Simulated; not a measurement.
Ra17+, configuration [Kr] 4d10 4f14 5s2 5p(up 3, down 2) 5d4 (not the ground configuration).

All-electron calculation, non-relativistic Kohn-Sham, TPSS, spin-polarised, spherical densities, point nucleus; open shells are filled with parallel spins first (spin-orbit coupling, left out, can overturn this in heavy ions); meta-GGA in the generalised Kohn-Sham scheme; relativity is left out, which matters for an element this heavy. Program: a radial shooting solver on a logarithmic mesh with Libxc functionals.

Energy parts (eV):
part                       energy
total                  -625850.65
kinetic                 625735.30
electron-nucleus      -1461789.14
Hartree                 220878.38
exchange-correlation    -10675.18

Orbitals (lengths in bohr, moments of r in powers of bohr; r(max) is where P^2 peaks; r(90%) holds 90 % of the orbital's charge):
orbital  occ.  eigenvalue (eV)  <1/r>   r(max)  r(90%)
1s up       1        -91955.93  87.46  0.01141  0.0305
1s down     1        -91955.72  87.46  0.01141  0.0305
2s up       1        -16059.07  20.70  0.06180   0.110
2s down     1        -16058.00  20.70  0.06180   0.110
2p up       3        -15517.95  20.73  0.04787  0.0980
2p down     3        -15517.04  20.73  0.04787  0.0980
3s up       1        -4220.745  8.116   0.1675   0.262
3s down     1        -4220.306  8.117   0.1675   0.262
3p up       3        -3959.707  8.075   0.1571   0.254
3p down     3        -3959.189  8.075   0.1571   0.254
3d up       5        -3474.419  8.019   0.1228   0.229
3d down     5        -3473.552  8.019   0.1228   0.229
4s up       1        -1271.758  3.647   0.3672   0.550
4s down     1        -1271.060  3.645   0.3673   0.550
4p up       3        -1153.215  3.567   0.3644   0.557
4p down     3        -1152.364  3.566   0.3646   0.557
4d up       5        -933.6946  3.410   0.3528   0.569
4d down     5        -932.5218  3.410   0.3530   0.568
4f up       7        -632.3092  3.157   0.3030   0.583
4f down     7        -630.8890  3.162   0.3031   0.581
5s up       1        -502.0387  1.730   0.7547    1.09
5s down     1        -494.2830  1.738   0.7520    1.09
5p up       3        -455.3996  1.659   0.7763    1.13
5p down     2        -447.5726  1.664   0.7741    1.13
5d up       4        -372.7795  1.515   0.8251    1.23
5d down     0        -365.1120  1.514   0.8252    1.24

The highest occupied level is 5d up at -372.78 eV. Spin moment in Bohr magnetons: 5. Summed over all electrons, <r^2> = 14.32 bohr^2, which gives a Langevin (diamagnetic) susceptibility term of -11.3 x 10^-6 cm^3/mol. Virial ratio -V/T = 2.00018. The spin density at the nucleus is -5.523 e/bohr^3 (1s -0.285, 2s -1.387, 3s -0.828, 4s 2.178, 5s -5.202). The density falls to 0.001 e/bohr^3 at r = 1.93 bohr.

Timing: the calculation behind this needed 0.23 s (wall time) on one thread (processor not recorded).
